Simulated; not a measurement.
Polarisability of the dubnium ion Db+, [Rn] 5f14 6d2 7s2, at imaginary frequency. Method: scalar-relativistic Kohn-Sham, LDA (Slater exchange, Perdew-Wang correlation), spin-unpolarised, spherical densities, finite nucleus; Fermi nuclear charge, rms radius 5.96 fm (estimated from 0.836 A^(1/3) + 0.57 fm); computed with a radial shooting solver on a logarithmic mesh with Libxc functionals. Response by self-consistent Sternheimer equations with the Hartree and adiabatic LDA kernel, the relativistic mass of each level held fixed and spin-orbit coupling left out.

| w (hartree) | alpha1(iw) (bohr^3) |
|---|---|
| 0.00266 | 39.68 |
| 0.0143 | 39.58 |
| 0.0360 | 39.06 |
| 0.0697 | 37.48 |
| 0.118 | 34.21 |
| 0.186 | 29.06 |
| 0.280 | 22.72 |
| 0.413 | 16.45 |
| 0.605 | 11.24 |
| 0.892 | 7.366 |
| 1.35 | 4.633 |
| 2.12 | 2.719 |
| 3.59 | 1.402 |
| 6.94 | 0.5568 |
| 17.5 | 0.1265 |

Static values: alpha1 = 39.69 bohr^3 (5.881 angstrom^3; uncoupled 74.33). C6 = 423.8, triple-dipole C9 = 11470 atomic units. One-pole (London) frequency 4 C6 / (3 alpha1^2) = 0.359 hartree, against 0.402 for minus the highest occupied eigenvalue.

Cost: the run behind this took 2.3 s (wall time) on one thread (processor not recorded).
